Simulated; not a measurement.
Reaction (formal exchange of groups at the In–F bond): `[F][InH][SeH]` + `C=C(O)SC` → `[SeH][InH2]` + `C=C(O)SCF`

Gas-phase electronic energies from the program, PBE0-D4/def2-TZVP geometries. CBS: MP2 limit from def2 TZ/QZ plus the TZ coupled-cluster correction, frozen cores. Functionals use def2-TZVPP. B3LYP here is the variant with VWN-RPA as its local correlation; programs differ in this. Elements past krypton have def2 core potentials. For In, Se outer-core shells are correlated without core-valence functions, which leaves a few kJ/mol of doubt a bond. Scalar relativity is left out up to krypton. Each species was taken in one conformer, which may not be the lowest.

Task: Is it downhill or uphill in electronic energy at CCSD(T)/CBS, and by how much? (An estimate is asked.)

Result: the program gave: Uphill: ΔE = +1.58 eV.

Task: What do these levels give: B3LYP-D4, B2PLYP, r2SCAN, PBE0, HF/def2-TZVPP, MP2/def2-TZVPP, SCS-MP2/def2-TZVPP, HF/def2-QZVPP, MP2/def2-QZVPP, SCS-MP2/def2-QZVPP, HF/CBS(def2), MP2/CBS(def2)? (An estimate is asked.)

Result: Computed: B3LYP-D4 1.47, B2PLYP 1.53, r2SCAN 1.47, PBE0 1.43, HF/def2-TZVPP 1.49, MP2/def2-TZVPP 1.57, SCS-MP2/def2-TZVPP 1.55, HF/def2-QZVPP 1.52, MP2/def2-QZVPP 1.65, SCS-MP2/def2-QZVPP 1.62, HF/CBS(def2) 1.52, MP2/CBS(def2) 1.68 eV.

Largest T1 diagnostic among the species: 0.014.

Wall-clock times of runs on species here (5 to 11 atoms): PBE0-D4/def2-TZVPP single point (4 runs), 2.1 to 3.7 s each on 2 to 4 threads; PBE0-D4/def2-TZVP vibrational analysis (2 runs), 98 s to 1.9 min each on 2 threads. They ran on various AMD EPYC, Arm Neoverse and Intel Xeon processors (where recorded). Some hosts were shared, and the program was a development build.
